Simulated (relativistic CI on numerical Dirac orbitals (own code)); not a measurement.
## Electric-dipole lines of Ra16+

Computed by Dirac-Coulomb-Breit CI, orbitals from a KLI potential per configuration, model QED (radiative potential, 1s self-energy scaled to tabulated hydrogen-like ionisation energies), unscaled Slater integrals (own radial code, finite nucleus).

Configurations in the expansion (outside the closed core [Kr] 4d10 4f14): 5s²5p⁶5d⁴, 5s²5p⁶5d³5f, 5s²5p⁵5d⁵, 5s²5p⁶5d³6s, 5s²5p⁶5d³5g, 5s²5p⁶5d³6p, 5s5p⁶5d⁵, 5s²5p⁵5d⁴5f, 5s²5p⁶5d²5f6s, 5s²5p⁶5d²6s6p, 5s²5p⁶5d³6d, 5s²5p⁵5d⁴5g, 5s5p⁶5d⁴5f, 5s²5p⁵5d⁴6s, 5s²5p⁶5d³7s, 5s²5p⁶5d³6f, 5s²5p⁶5d³7p, 5s²5p⁶5d³8s, 5s²5p⁶5d²5f², 5s²5p⁶5d5f³, 5s²5p⁶5d5f²6s, 5s²5p⁶5d5f²5g, 5s²5p⁶5d5f²6p, 5s²5p⁶5d²6s², 5s²5p⁶5d5f6s², 5s²5p⁶5d5g6s², 5s²5p⁶5d6s²6p, 5s²5p⁶5d²6p², 5s²5p⁶5d5f6p², 5s²5p⁶5d6s6p², 5s²5p⁶5d5g6p², 5s²5p⁶5d6p³, 5p⁶5d⁶, 5p⁵5d⁷. Double excitations out of closed p, d and f shells are left out; levels of such configurations are missing from the list, as are those of other unlisted configurations, and high levels can miss mixing partners. These lack a partner that the ground configuration has and come out too high: 5s²5p⁵5d⁴5f, 5s²5p⁶5d³6d, 5s²5p⁵5d⁴5g, 5s5p⁶5d⁴5f, 5s²5p⁵5d⁴6s.

| λ vac (Å) | Lower | Upper | A (s⁻¹) | E lower (cm⁻¹) | E upper (cm⁻¹) |
| --- | --- | --- | --- | --- | --- |
| 97.705 | 5s²5p⁶5d⁴ ⁵D1 [2] | 5s²5p⁶5d³5f ⁵F°2 [397] | 3.05e+11 | 40182 | 1063670 |
| 98.659 | 5s²5p⁶5d⁴ ⁵D1 [2] | 5s²5p⁶5d³5f ³P°2 [382] | 6.29e+11 | 40182 | 1053779 |
| 98.786 | 5s²5p⁶5d⁴ ³P0 [1] | 5s²5p⁶5d³5f ³D°1 [325] | 2.77e+11 | 0 | 1012284 |
| 98.930 | 5s²5p⁶5d⁴ ⁵D1 [2] | 5s²5p⁶5d³5f ³P°0 [378] | 1.17e+12 | 40182 | 1051002 |
| 99.024 | 5s²5p⁶5d⁴ ³P0 [1] | 5s²5p⁶5d³5f ³D°1 [322] | 4.20e+11 | 0 | 1009856 |
| 99.075 | 5s²5p⁶5d⁴ ⁵D1 [2] | 5s²5p⁶5d³6p ⁵D°2 [377] | 2.28e+11 | 40182 | 1049521 |
| 99.202 | 5s²5p⁶5d⁴ ⁵D1 [2] | 5s²5p⁶5d³5f ⁵F°1 [373] | 1.84e+12 | 40182 | 1048230 |
| 99.271 | 5s²5p⁶5d⁴ ³P0 [1] | 5s²5p⁶5d³6p ³D°1 [316] | 7.22e+11 | 0 | 1007339 |
| 99.557 | 5s²5p⁶5d⁴ ⁵D2 [3] | 5s²5p⁶5d³5f ⁵F°2 [397] | 4.54e+11 | 59220 | 1063670 |
| 99.728 | 5s²5p⁶5d⁴ ³P0 [1] | 5s²5p⁶5d³6p ⁵D°1 [308] | 4.81e+11 | 0 | 1002723 |
| 99.808 | 5s²5p⁶5d⁴ ³F4 [4] | 5s²5p⁶5d³5f ³G°5 [396] | 1.13e+11 | 61687 | 1063609 |
| 99.956 | 5s²5p⁶5d⁴ ⁵D2 [3] | 5s²5p⁶5d³5f ³G°3 [392] | 2.12e+11 | 59220 | 1059664 |
| 100.10 | 5s²5p⁶5d⁴ ⁵D2 [3] | 5s²5p⁶5d³5f ³D°1 [390] | 8.95e+11 | 59220 | 1058207 |
| 100.13 | 5s²5p⁶5d⁴ ³F4 [4] | 5s²5p⁶5d³5f ³H°4 [393] | 1.13e+12 | 61687 | 1060405 |
| 100.20 | 5s²5p⁶5d⁴ ³F4 [4] | 5s²5p⁶5d³5f ³G°3 [392] | 4.51e+11 | 61687 | 1059664 |
| 100.59 | 5s²5p⁶5d⁴ ⁵D3 [5] | 5s²5p⁶5d³5f ³H°4 [393] | 2.23e+11 | 66302 | 1060405 |
| 100.67 | 5s²5p⁶5d⁴ ⁵D3 [5] | 5s²5p⁶5d³5f ³G°3 [392] | 5.32e+11 | 66302 | 1059664 |
| 100.76 | 5s²5p⁶5d⁴ ⁵D1 [2] | 5s²5p⁶5d³5f ⁵D°0 [351] | 7.67e+11 | 40182 | 1032662 |
| 101.27 | 5s²5p⁶5d⁴ ⁵D3 [5] | 5s²5p⁶5d³5f ³P°2 [382] | 2.90e+11 | 66302 | 1053779 |
| 103.71 | 5s²5p⁶5d⁴ ⁵D2 [3] | 5s²5p⁶5d³5f ³D°3 [343] | 1.82e+11 | 59220 | 1023479 |
| 104.30 | 5s²5p⁶5d⁴ ⁵D3 [5] | 5s²5p⁶5d³5f ³G°4 [345] | 2.28e+11 | 66302 | 1025082 |
| 105.04 | 5s²5p⁶5d⁴ ³H5 [10] | 5s²5p⁶5d³6p ³G°4 [398] | 1.57e+11 | 112474 | 1064516 |
| 107.35 | 5s²5p⁶5d⁴ ⁵D4 [7] | 5s²5p⁶5d³5f ³G°5 [352] | 1.89e+11 | 101498 | 1033049 |
| 108.06 | 5s²5p⁶5d⁴ ³H5 [10] | 5s²5p⁶5d³5f ³H°6 [360] | 1.79e+11 | 112474 | 1037921 |
| 108.64 | 5s²5p⁶5d⁴ ³G3 [9] | 5s²5p⁶5d³5f ³G°4 [345] | 1.75e+11 | 104641 | 1025082 |
| 108.73 | 5s²5p⁶5d⁴ ³H6 [12] | 5s²5p⁶5d³5f ³H°6 [360] | 4.51e+11 | 118236 | 1037921 |
| 109.20 | 5s²5p⁶5d⁴ ³F3 [14] | 5s²5p⁶5d³5f ³F°3 [364] | 2.09e+11 | 125847 | 1041585 |
| 109.31 | 5s²5p⁶5d⁴ ³H6 [12] | 5s²5p⁶5d³5f ³G°5 [352] | 1.29e+11 | 118236 | 1033049 |
| 110.84 | 5s²5p⁶5d⁴ ⁵D1 [2] | 5s²5p⁶5d³5f ¹D°2 [216] | 1.36e+11 | 40182 | 942402 |
| 113.78 | 5s²5p⁶5d⁴ ¹I6 [23] | 5s²5p⁶5d³5f ¹I°6 [380] | 2.76e+11 | 173747 | 1052660 |

Terms are leading LS components. Brackets give the number of a level in order of energy, since labels repeat. The list gives strong lines, with weight on those to low levels, without lines whose two gauges differ by over a factor of 2.5, among the lowest 400 of 11259 levels, so that lines to higher ones, which can be the strongest, are missing. Levels whose partners in the same complex of configurations lie outside the list can be far off, and so can their lines. Rates are taken at the computed energies, electric ones in the length gauge.

At this charge energies of transitions that change n are usually good to better than 1 %, and those within a shell (Δn = 0) to a few per cent. Terms inside the open d or f shell come out 10 to 20 % too wide with unscaled integrals.

LS names give the leading component of a level, which can be under half, so a name can repeat, a term be missing and a line seem to break the LS rules.

The run behind this took 27 s of wall time on one thread of Intel Xeon Platinum 8259CL (Skylake/Cascade Lake). The host was shared with other jobs, which can slow a run.
